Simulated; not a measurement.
Results of a calculation; reference values are marked as such.
Li I, configuration [He] 2s1. Code: a radial shooting solver on a logarithmic mesh with Libxc functionals. Model: scalar-relativistic Kohn-Sham, exchange-only LDA, spin-polarised, spherical densities, point nucleus; open shells are filled with parallel spins first.

Unscreened Slater integrals over Kohn-Sham orbitals (eV). They are taken over the spin-up orbitals.

integral     value
F0(2s,2s)   6.2760
F0(2s,1s)   8.8006
G0(2s,1s)  0.49007
F0(1s,1s)   43.682

The calculation behind this needed 0.04 s on one thread (processor not recorded).
